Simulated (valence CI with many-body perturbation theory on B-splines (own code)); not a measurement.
# Level structure of Th⁸⁺

Calculated by configuration interaction combined with many-body perturbation theory (CI+MBPT): four valence electrons over a frozen Dirac-Fock core [Xe] 4f14 5d10, radial functions for each j: 8 s, 8 p, 9 d, 9 f, 6 g, 3 h, 2 i, with the one-electron correlation potential Σ1 (screened to all orders), the two-electron term Σ2, the three-electron term Σ3, Breit, model QED; selected single and double excitations, second order for the rest, scaled by the run's own slope (own B-spline code, finite nucleus).

No measured levels were compared; by estimate levels hold to about 250 cm⁻¹ or 0.2 % of their energy and the worst to 1 %, as in measured heavy ions of charge 2 to 7; those with d or f electrons hold less well. Core correlation moves these levels by up to 16000 cm⁻¹, and in measured spectra 5 to 20 % of such shifts remained as error; rates that hang on mixing are uncertain with them.

Levels 1 to 45 of 74, with energies above the lowest level, (6s^2 6p1/2^2) J=0. "Leading %" is the weight of the configuration and term that name the level; weights of strongly mixed levels are sums over their largest components and can fall short. In the jj column 3d3/2^4 stands for four electrons in 3d with j = 3/2. Lifetimes count E1, E2, E3, M1 and M2 decay at the calculated energies, and are blank where another channel may lead or the interval is too uncertain; long ones can be off by a factor of two.

```tsv
No.	Configuration	Term	J	E (eV)	Leading %	Leading jj	Lifetime
1	6s²6p²	³P	0	0.000	73	6s^2 6p1/2^2 (98 %)	
2	6s²6p²	³P	1	9.169	99	6s^2 6p1/2 6p3/2 (99 %)	191 μs
3	6s²6p²	¹D	2	10.010	59	6s^2 6p1/2 6p3/2 (97 %)	2.66 ms
4	6s²6p²	³P	2	19.840	58	6s^2 6p3/2^2 (93 %)	88.2 μs
5	5f6s²6p	³G	3	21.736	70	5f5/2 6s^2 6p1/2 (98 %)	3.74 ms
6	6s²6p²	¹S	0	22.133	72	6s^2 6p3/2^2 (97 %)	54.9 μs
7	5f6s²6p	³D	3	22.948	46	5f7/2 6s^2 6p1/2 (98 %)	480 μs
8	5f6s²6p	³F	2	23.034	54	5f5/2 6s^2 6p1/2 (92 %)	38.4 μs
9	5f6s²6p	³G	4	23.253	46	5f7/2 6s^2 6p1/2 (97 %)	699 μs
10	6s6p³	⁵S°	2	27.217	43	6s 6p1/2^2 6p3/2 (90 %)	1.14 ns
11	6s6p³	³D°	1	30.021	44	6s 6p1/2^2 6p3/2 (87 %)	98.8 ps
12	5f6s²6p	¹F	3	31.738	37	5f5/2 6s^2 6p3/2 (92 %)	38.3 μs
13	5f6s²6p	³F	4	32.309	52	5f5/2 6s^2 6p3/2 (50 %)	73.9 μs
14	5f6s²6p	³D	2	32.655	52	5f5/2 6s^2 6p3/2 (96 %)	34.7 μs
15	5f6s²6p	³G	5	32.835	98	5f7/2 6s^2 6p3/2 (98 %)	198 μs
16	5f6s²6p	³D	3	32.961	51	5f7/2 6s^2 6p3/2 (92 %)	14.4 μs
17	5f6s²6p	³D	1	33.155	98	5f5/2 6s^2 6p3/2 (98 %)	36.4 μs
18	5f6s²6p	¹G	4	33.813	72	5f7/2 6s^2 6p3/2 (49 %)	61.9 μs
19	5f6s²6p	¹D	2	34.678	66	5f7/2 6s^2 6p3/2 (95 %)	29.3 μs
20	6s²6p6d	³F°	2	35.310	40	6s^2 6p1/2 6d3/2 (49 %)	1.24 ns
21	6s²6p6d	³F°	2	35.381	26	6s 6p1/2 6p3/2^2 (44 %)	1.00 ns
22	6s6p³	³D°	3	36.840	64	6s 6p1/2 6p3/2^2 (64 %)	817 ps
23	6s²6p6d	³D°	1	37.898	50	6s^2 6p1/2 6d3/2 (80 %)	16.9 ps
24	6s²6p6d	³F°	3	38.677	35	6s^2 6p1/2 6d5/2 (48 %)	76.4 ps
25	6s²6p6d	³P°	2	38.802	24	6s^2 6p1/2 6d5/2 (50 %)	51.3 ps
26	6s6p³	³P°	0	39.149	93	6s 6p1/2 6p3/2^2 (93 %)	169 ps
27	5f6s6p²	⁵G°	2	39.790	35	5f5/2 6s 6p1/2^2 (60 %)	74.2 ps
28	6s6p³	³P°	1	40.241	38	6s 6p1/2 6p3/2^2 (80 %)	51.1 ps
29	5f6s6p²	⁵G°	3	40.427	25	5f5/2 6s 6p1/2^2 (47 %)	150 ps
30	5f6s6p²	⁵D°	4	40.776	27	5f7/2 6s 6p1/2^2 (90 %)	927 ps
31	6s6p³	¹D°	2	40.980	49	6s 6p1/2 6p3/2^2 (63 %)	40.5 ps
32	6s6p³	³S°	1	41.268	34	6s 6p1/2 6p3/2^2 (88 %)	32.7 ps
33	5f6s6p²	³G°	3	42.244	37	5f7/2 6s 6p1/2^2 (70 %)	529 ps
34	5f²6s²	³H	4	45.009	92	5f5/2^2 6s^2 (91 %)	19.9 μs
35	5f²6s²	³H	5	45.552	98	5f5/2 5f7/2 6s^2 (98 %)	39.7 μs
36	5f²6s²	³F	2	45.674	92	5f5/2^2 6s^2 (76 %)	791 ns
37	5f²6s²	³F	3	46.065	98	5f5/2 5f7/2 6s^2 (98 %)	1.64 μs
38	5f²6s²	³H	6	46.072	96	5f7/2^2 6s^2 (74 %)	120 μs
39	5f²6s²	³F	4	46.129	54	5f5/2 5f7/2 6s^2 (89 %)	2.73 μs
40	6s²6p6d	¹D°	2	46.736	37	6s^2 6p3/2 6d3/2 (38 %)	44.8 ps
41	5f²6s²	¹G	4	46.822	52	5f7/2^2 6s^2 (94 %)	6.97 μs
42	5f6s6p²	⁵G°	3	46.939	27	5f5/2 6s 6p1/2 6p3/2 (59 %)	68.5 ps
43	6s²6p6d	³D°	2	46.983	29	6s^2 6p3/2 6d5/2 (33 %)	54.0 ps
44	6s²6p7s	³P°	1	47.031	37	6s^2 6p1/2 7s (55 %)	58.4 ps
45	6s²6p7s	³P°	0	47.031	94	6s^2 6p1/2 7s (94 %)	48.2 ps
```

Where two levels of one J and parity lie close, their mixing, g and order are uncertain.

The ionisation energy to 6s²6p ²P°1/2 of the next ion comes out as 119.17 eV (NIST: 118 ± 2.2 eV (theoretical)). All 74 levels together are meant to be complete up to 51.059 eV.

Run time: the run behind this took 7.9 min on one thread of Intel Xeon at 2.3 GHz. The host was shared with other jobs, which can slow a run.
